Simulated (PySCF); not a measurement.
PySCF input (HF/def2-TZVPD):

```python
from pyscf import gto, scf, dft

mol = gto.M(
    atom='''
    C     0.02903682   -0.01529440    0.62041104
    I     1.00576688    1.53984851   -0.04432792
    I    -1.00905407   -1.53811707   -0.02590729
    ''',
    basis='def2-tzvpd',
    ecp='def2-tzvp',
    charge=1,
    spin=1,
    verbose=4,
)

mf = scf.UHF(mol).density_fit(auxbasis='def2-universal-jkfit')
mf.conv_tol = 1e-9
mf.max_cycle = 100
mf.max_memory = 1500
mf.kernel()
if not mf.converged:
    mf = mf.newton()
    mf.kernel(mf.make_rdm1())
for _ in range(2):
    mo, _, stable, _ = mf.stability(return_status=True)
    if stable:
        break
    mf.kernel(mf.make_rdm1(mo, mf.mo_occ))
mf.analyze()
```

End of the output (the printed HOMO-LUMO gap runs from the alpha HOMO to the beta LUMO; the alpha LUMO, at -0.2388 hartree, lies lower, so the smallest gap is narrower):

```
Extra cycle  E= -630.804816172316  delta_E= -1.47e-10  |g|= 5.7e-06  |ddm|= 2.02e-05
converged SCF energy = -630.804816172316  <S^2> = 0.8049321  2S+1 = 2.0541977
uhf_internal: lowest eigs of H = [0.05392276 0.09402631 0.1120127 ]
<class 'pyscf.df.df_jk.DFUHF'> wavefunction is stable in the internal stability analysis
**** SCF Summaries ****
Total Energy =                        -630.804816172315896
Nuclear Repulsion Energy =             171.188010659939494
One-electron Energy =                -1414.064002866365627
Two-electron Energy =                  612.071176034110181
Two-electron Coulomb Energy =          659.320496727003842
DFT Exchange-Correlation Energy =      -47.249320692893662
HOMO-LUMO gap [eV] =                    10.237679295663163
**** MO energy ****
                             alpha | beta                alpha | beta
MO #1   energy= -11.6370990631812  | -11.6077256835266  occ= 1 | 1
MO #2   energy= -7.9933697564312   | -7.99300190244397  occ= 1 | 1
MO #3   energy= -7.99336658880081  | -7.99299828161488  occ= 1 | 1
MO #4   energy= -5.84810358356243  | -5.84751668228474  occ= 1 | 1
MO #5   energy= -5.84809959156873  | -5.84751041012403  occ= 1 | 1
MO #6   energy= -5.83872461027779  | -5.84023321464772  occ= 1 | 1
MO #7   energy= -5.83872210413081  | -5.84023019176644  occ= 1 | 1
MO #8   energy= -5.83708997383333  | -5.83504569519518  occ= 1 | 1
MO #9   energy= -5.83708799253082  | -5.83504253572901  occ= 1 | 1
MO #10  energy= -2.54592486802358  | -2.54565222489208  occ= 1 | 1
MO #11  energy= -2.54581211761042  | -2.54564604043452  occ= 1 | 1
MO #12  energy= -2.54052749766671  | -2.54086043056809  occ= 1 | 1
MO #13  energy= -2.54048908310005  | -2.54083483999206  occ= 1 | 1
MO #14  energy= -2.5380778638105   | -2.53667091437284  occ= 1 | 1
MO #15  energy= -2.53800244854659  | -2.53662759559633  occ= 1 | 1
MO #16  energy= -2.52807935513363  | -2.52785212681885  occ= 1 | 1
MO #17  energy= -2.52804280959631  | -2.5278216319066   occ= 1 | 1
MO #18  energy= -2.5279529578188   | -2.52750230620391  occ= 1 | 1
MO #19  energy= -2.5279258024885   | -2.52747387333395  occ= 1 | 1
MO #20  energy= -1.28779637526699  | -1.24002199331797  occ= 1 | 1
MO #21  energy= -1.1576017433649   | -1.15232883759935  occ= 1 | 1
MO #22  energy= -0.964473682828055 | -0.900485695747994 occ= 1 | 1
MO #23  energy= -0.768289754642536 | -0.742392777852288 occ= 1 | 1
MO #24  energy= -0.76478935409858  | -0.661324478286227 occ= 1 | 1
MO #25  energy= -0.676565095239836 | -0.644291771797452 occ= 1 | 1
MO #26  energy= -0.602410630735491 | -0.596973232251045 occ= 1 | 1
MO #27  energy= -0.578981640436534 | -0.585128944436532 occ= 1 | 1
MO #28  energy= -0.56906624252384  | -0.192838464631946 occ= 1 | 0
MO #29  energy= -0.238808370461408 | -0.185510820111527 occ= 0 | 0
MO #30  energy= -0.144973851278557 | -0.125963061285512 occ= 0 | 0
MO #31  energy= -0.0782249486697819 | -0.072723193788728 occ= 0 | 0
MO #32  energy= -0.073666144823912 | -0.0704875481726323 occ= 0 | 0
MO #33  energy= -0.0607608571384929 | -0.0606774871830886 occ= 0 | 0
MO #34  energy= -0.0604501276829987 | -0.0594031317074188 occ= 0 | 0
MO #35  energy= -0.0502053032748396 | -0.047651978531184 occ= 0 | 0
MO #36  energy= -0.0383545836977556 | -0.0385316789247009 occ= 0 | 0
MO #37  energy= -0.0328664377477552 | -0.0312924425810764 occ= 0 | 0
MO #38  energy= -0.0256239332124554 | -0.0189898902217794 occ= 0 | 0
MO #39  energy= -0.00999306631261084 | -0.00979675549317575 occ= 0 | 0
MO #40  energy= -0.0086279290906228 | -0.00759360293224813 occ= 0 | 0
MO #41  energy= 0.0172614905598163 | 0.0230796139078676 occ= 0 | 0
MO #42  energy= 0.0296770972258622 | 0.0327366238888748 occ= 0 | 0
MO #43  energy= 0.0306093204877509 | 0.0370101160497854 occ= 0 | 0
MO #44  energy= 0.0353820770363689 | 0.0523914265885094 occ= 0 | 0
MO #45  energy= 0.0458554323390521 | 0.0533518066435208 occ= 0 | 0
MO #46  energy= 0.0525818112301748 | 0.0556935328296148 occ= 0 | 0
MO #47  energy= 0.074943305736531  | 0.0761913117691253 occ= 0 | 0
MO #48  energy= 0.0802629979523065 | 0.0785961772831456 occ= 0 | 0
MO #49  energy= 0.106647545264115  | 0.11082384129201   occ= 0 | 0
MO #50  energy= 0.121496540507325  | 0.126734270892618  occ= 0 | 0
MO #51  energy= 0.146599526451167  | 0.150121626122261  occ= 0 | 0
MO #52  energy= 0.148853423301053  | 0.153427098997669  occ= 0 | 0
MO #53  energy= 0.178033200472523  | 0.181434401951143  occ= 0 | 0
MO #54  energy= 0.18042160276763   | 0.182239283251988  occ= 0 | 0
MO #55  energy= 0.188238276446657  | 0.191587387610159  occ= 0 | 0
MO #56  energy= 0.191553520574482  | 0.197085557222857  occ= 0 | 0
MO #57  energy= 0.225126268832783  | 0.230794133408144  occ= 0 | 0
MO #58  energy= 0.236279840854511  | 0.236724332798602  occ= 0 | 0
MO #59  energy= 0.249690979862905  | 0.251196992193883  occ= 0 | 0
MO #60  energy= 0.259915836734726  | 0.273369453461202  occ= 0 | 0
MO #61  energy= 0.287951888148467  | 0.291470871209468  occ= 0 | 0
MO #62  energy= 0.288779940095304  | 0.294362283983442  occ= 0 | 0
MO #63  energy= 0.302752957525048  | 0.303088646840827  occ= 0 | 0
MO #64  energy= 0.315448189100389  | 0.312884657299135  occ= 0 | 0
MO #65  energy= 0.32317590103977   | 0.325586873685095  occ= 0 | 0
MO #66  energy= 0.335268781998071  | 0.363781622630425  occ= 0 | 0
MO #67  energy= 0.348131333744938  | 0.384839494452407  occ= 0 | 0
MO #68  energy= 0.384558198807746  | 0.392679952588321  occ= 0 | 0
MO #69  energy= 0.411744166538021  | 0.41576004312056   occ= 0 | 0
MO #70  energy= 0.425071456943302  | 0.424647366971756  occ= 0 | 0
MO #71  energy= 0.440670468301253  | 0.443650819469092  occ= 0 | 0
MO #72  energy= 0.443030627190911  | 0.448773993727061  occ= 0 | 0
MO #73  energy= 0.443752733888076  | 0.455279999193974  occ= 0 | 0
MO #74  energy= 0.490907427418378  | 0.497939466137497  occ= 0 | 0
MO #75  energy= 0.557641618627853  | 0.561595795717574  occ= 0 | 0
MO #76  energy= 0.724481013104463  | 0.730038844173956  occ= 0 | 0
MO #77  energy= 0.731261520745916  | 0.763683615330183  occ= 0 | 0
MO #78  energy= 0.732975260063983  | 0.764633907040638  occ= 0 | 0
MO #79  energy= 0.744386473823415  | 0.769272682340472  occ= 0 | 0
MO #80  energy= 0.829720519439644  | 0.83218784039383   occ= 0 | 0
MO #81  energy= 0.83988242512693   | 0.854030846070856  occ= 0 | 0
MO #82  energy= 0.888021392057212  | 0.890386999551771  occ= 0 | 0
MO #83  energy= 0.89077848604417   | 0.891853137190368  occ= 0 | 0
MO #84  energy= 0.89201450347953   | 0.891969973016778  occ= 0 | 0
MO #85  energy= 0.893206992258874  | 0.892674963629516  occ= 0 | 0
MO #86  energy= 0.899754084948908  | 0.900867215761224  occ= 0 | 0
MO #87  energy= 0.900167926106746  | 0.902866148988366  occ= 0 | 0
MO #88  energy= 0.922004181964174  | 0.928685575677571  occ= 0 | 0
MO #89  energy= 0.931818368309528  | 0.933842423092318  occ= 0 | 0
MO #90  energy= 1.02168025362992   | 1.0312062938604    occ= 0 | 0
MO #91  energy= 1.06639615608041   | 1.07778318238306   occ= 0 | 0
MO #92  energy= 1.08718774877217   | 1.09978164820059   occ= 0 | 0
MO #93  energy= 1.12384601793038   | 1.1369592496778    occ= 0 | 0
MO #94  energy= 1.22008584492741   | 1.21972033746322   occ= 0 | 0
MO #95  energy= 1.23802851940404   | 1.24342761406681   occ= 0 | 0
MO #96  energy= 1.24480140103937   | 1.24638133349162   occ= 0 | 0
MO #97  energy= 1.26472596811078   | 1.27261712610174   occ= 0 | 0
MO #98  energy= 1.28950873248191   | 1.29684754641064   occ= 0 | 0
MO #99  energy= 1.33044843577439   | 1.33975308082179   occ= 0 | 0
MO #100 energy= 1.36617884847854   | 1.37099529430982   occ= 0 | 0
MO #101 energy= 1.50428072373995   | 1.52552471275038   occ= 0 | 0
MO #102 energy= 1.51900622919879   | 1.53811292186537   occ= 0 | 0
MO #103 energy= 1.53475098407712   | 1.53852300347672   occ= 0 | 0
MO #104 energy= 1.53907022052685   | 1.54658359732775   occ= 0 | 0
[...]
```
